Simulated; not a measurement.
Sb VIII, 44 electrons, occupied as [Ar] 3d9 4s2 4p6 4d9 (not the ground configuration). Calculated with a radial shooting solver on a logarithmic mesh with Libxc functionals: scalar-relativistic Kohn-Sham, LDA (Slater exchange, Perdew-Wang correlation), spin-polarised, spherical densities, finite nucleus; open shells are filled with parallel spins first (spin-orbit coupling, left out, can overturn this in heavy ions); Fermi nuclear charge, rms radius 4.6802 fm.

X-ray form factor f0, the Fourier transform of the density (f0(0) = 44):

| sin(theta)/lambda (1/angstrom) | f0 (electrons) |
|---|---|
| 0.05 | 43.690 |
| 0.1 | 42.786 |
| 0.15 | 41.359 |
| 0.2 | 39.518 |
| 0.25 | 37.389 |
| 0.3 | 35.105 |
| 0.4 | 30.528 |
| 0.5 | 26.475 |
| 0.6 | 23.232 |
| 0.8 | 18.930 |
| 1 | 16.284 |
| 1.25 | 13.657 |
| 1.5 | 11.262 |
| 2 | 7.668 |

The calculation behind this took 0.16 s (wall time) on one thread (processor not recorded).
